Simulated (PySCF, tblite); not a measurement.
C2H8F2N2Si.
Atom-mapped SMILES: `[NH2:1][SiH2:2][NH:3][CH2:4][CH:5]([F:6])[F:7]` (hydrogens: H8, H9 on N1; H10, H11 on Si2; H12 on N3; H13, H14 on C4; H15 on C5)

Computed with GFN2-xTB (tblite), gas phase: nudged elastic band of 9 images (0 to 8), spring 0.2 eV/Å², climbing image at the end, force threshold 0.05 eV/Å. No saddle search or frequency run followed, so the top image need not be a first-order saddle, and its height can exceed the method's true barrier by a kcal/mol or more.

Path: rotation about C4–N3 (sp3 carbon bound to nitrogen, silicon-bound nitrogen), followed by the dihedral C5–C4–N3–Si2.

Image 0 (start, dihedral -78°):
```
atom  x, y, z in Å
N1      2.700    0.580   -0.077
Si2     1.322   -0.400   -0.408
N3      0.142    0.284    0.656
C4     -1.178   -0.248    0.774
C5     -2.101    0.153   -0.380
F6     -1.786   -0.518   -1.514
F7     -3.389   -0.169   -0.100
H8      3.520    0.420   -0.637
H9      2.972    0.703    0.886
H10     1.368   -1.814   -0.016
H11     1.100   -0.253   -1.847
H12     0.161    1.288    0.761
H13    -1.656    0.091    1.701
H14    -1.118   -1.338    0.789
H15    -2.063    1.229   -0.609
```

Image 8 (end, +0.112 eV, dihedral 38°):
```
atom  x, y, z in Å
N1      2.717    0.389    0.051
Si2     1.143    0.229   -0.632
N3      0.164    0.062    0.776
C4     -1.267    0.141    0.826
C5     -1.902   -0.502   -0.394
F6     -1.679   -1.834   -0.427
F7     -3.250   -0.348   -0.350
H8      3.473    0.552   -0.592
H9      3.002   -0.299    0.730
H10     0.904   -0.949   -1.476
H11     0.940    1.463   -1.405
H12     0.576    0.386    1.638
H13    -1.638    1.179    0.860
H14    -1.643   -0.385    1.712
H15    -1.544   -0.075   -1.339
```

**Question.** What do the inner images look like?

**Answer.** 
Image 1: +0.009 eV, dihedral -65°
```
atom  x, y, z in Å
N1      2.698    0.551   -0.052
Si2     1.266   -0.323   -0.448
N3      0.148    0.297    0.718
C4     -1.186   -0.207    0.828
C5     -2.045    0.072   -0.409
F6     -1.705   -0.760   -1.423
F7     -3.356   -0.167   -0.153
H8      3.490    0.420   -0.658
H9      3.004    0.545    0.907
H10     1.255   -1.773   -0.229
H11     1.024    0.021   -1.851
H12     0.199    1.291    0.882
H13    -1.697    0.229    1.692
H14    -1.145   -1.292    0.953
H15    -1.954    1.105   -0.779
```

Image 2: +0.037 eV, dihedral -52°
```
atom  x, y, z in Å
N1      2.693    0.523   -0.037
Si2     1.215   -0.244   -0.483
N3      0.152    0.297    0.771
C4     -1.200   -0.162    0.870
C5     -1.987   -0.014   -0.434
F6     -1.630   -0.980   -1.315
F7     -3.317   -0.177   -0.223
H8      3.459    0.431   -0.683
H9      3.028    0.384    0.902
H10     1.155   -1.706   -0.441
H11     0.950    0.277   -1.828
H12     0.257    1.266    1.032
H13    -1.741    0.382    1.649
H14    -1.203   -1.228    1.122
H15    -1.835    0.959   -0.926
```

Image 3: +0.086 eV, dihedral -39°
```
atom  x, y, z in Å
N1      2.696    0.501   -0.021
Si2     1.183   -0.158   -0.521
N3      0.150    0.292    0.788
C4     -1.223   -0.112    0.893
C5     -1.950   -0.106   -0.451
F6     -1.607   -1.188   -1.189
F7     -3.293   -0.191   -0.276
H8      3.443    0.449   -0.693
H9      3.045    0.224    0.883
H10     1.097   -1.612   -0.647
H11     0.915    0.518   -1.798
H12     0.337    1.188    1.209
H13    -1.776    0.547    1.566
H14    -1.285   -1.136    1.284
H15    -1.737    0.791   -1.050
```

Image 4: +0.125 eV, dihedral -27°
```
atom  x, y, z in Å
N1      2.708    0.477    0.001
Si2     1.168   -0.063   -0.561
N3      0.138    0.300    0.770
C4     -1.247   -0.059    0.899
C5     -1.934   -0.203   -0.454
F6     -1.635   -1.387   -1.034
F7     -3.283   -0.197   -0.311
H8      3.445    0.469   -0.684
H9      3.053    0.074    0.857
H10     1.060   -1.493   -0.851
H11     0.927    0.753   -1.761
H12     0.415    1.052    1.377
H13    -1.801    0.703    1.456
H14    -1.361   -1.018    1.427
H15    -1.659    0.598   -1.153
```

Image 5 (top): +0.137 eV, dihedral -14°
```
atom  x, y, z in Å
N1      2.717    0.441    0.018
Si2     1.155    0.039   -0.595
N3      0.133    0.296    0.765
C4     -1.266   -0.004    0.898
C5     -1.914   -0.301   -0.445
F6     -1.657   -1.564   -0.853
F7     -3.265   -0.217   -0.351
H8      3.452    0.475   -0.668
H9      3.045   -0.071    0.821
H10     1.000   -1.342   -1.055
H11     0.952    0.995   -1.695
H12     0.468    0.907    1.491
H13    -1.813    0.844    1.329
H14    -1.430   -0.878    1.548
H15    -1.582    0.389   -1.231
```

Image 6: +0.133 eV, dihedral 4°
```
atom  x, y, z in Å
N1      2.720    0.394    0.028
Si2     1.140    0.140   -0.614
N3      0.139    0.256    0.780
C4     -1.279    0.054    0.888
C5     -1.888   -0.395   -0.428
F6     -1.640   -1.702   -0.670
F7     -3.240   -0.281   -0.389
H8      3.457    0.468   -0.653
H9      3.022   -0.221    0.768
H10     0.925   -1.165   -1.243
H11     0.969    1.229   -1.590
H12     0.502    0.776    1.562
H13    -1.802    0.978    1.176
H14    -1.510   -0.713    1.643
H15    -1.520    0.189   -1.281
```

Image 7: +0.125 eV, dihedral 22°
```
atom  x, y, z in Å
N1      2.726    0.344    0.038
Si2     1.136    0.235   -0.620
N3      0.144    0.201    0.788
C4     -1.287    0.112    0.861
C5     -1.877   -0.482   -0.405
F6     -1.619   -1.806   -0.495
F7     -3.228   -0.367   -0.396
H8      3.468    0.462   -0.632
H9      2.997   -0.365    0.702
H10     0.875   -0.977   -1.404
H11     0.990    1.437   -1.456
H12     0.522    0.649    1.608
H13    -1.765    1.094    1.000
H14    -1.587   -0.532    1.701
H15    -1.500    0.003   -1.314
```

The largest changes of bonds and angles from start to top: C4–C5 1.532 → 1.520 Å, C4–H14 1.092 → 1.102 Å, Si2–N3 1.730 → 1.720 Å, Si2–H11 1.463 → 1.472 Å, Si2–N3–C4 122.3 → 128.3°, N3–Si2–H10 103.8 → 109.1°, N3–Si2–H11 117.5 → 114.3°. GFN2-xTB torsional profiles can miss by a kcal/mol or more and can put conformers in the wrong order.

**Question.** What do single points at PBE0/pcSseg-1 (PySCF, no dispersion term) give on some images?

**Answer.** 
| image | GFN2-xTB E (eV) | DFT E (eV) | HOMO (eV) | LUMO (eV) | dipole (D) |
| --- | --- | --- | --- | --- | --- |
| 0 | 0.000 | 0.000 | -7.14 | 0.93 | 2.71 |
| 2 | 0.037 | 0.040 | -7.14 | 0.99 | 2.53 |
| 5 | 0.137 | 0.220 | -6.92 | 0.80 | 2.46 |
| 6 | 0.133 | 0.217 | -6.93 | 0.79 | 2.33 |
| 8 | 0.112 | 0.198 | -6.98 | 0.68 | 2.53 |

Energies count from image 0 at each level. At the GFN2-xTB top the DFT energy is 5.1 kcal/mol against 3.1; the geometries weren't optimised at the DFT level.

What follows is the cost of the whole band run. The run took 2.6 s of wall time on one thread, Arm Neoverse V2 (aarch64), shared host with 192 logical CPUs at a one-minute load of 66, and the process peaked at 0.19 GiB of memory.
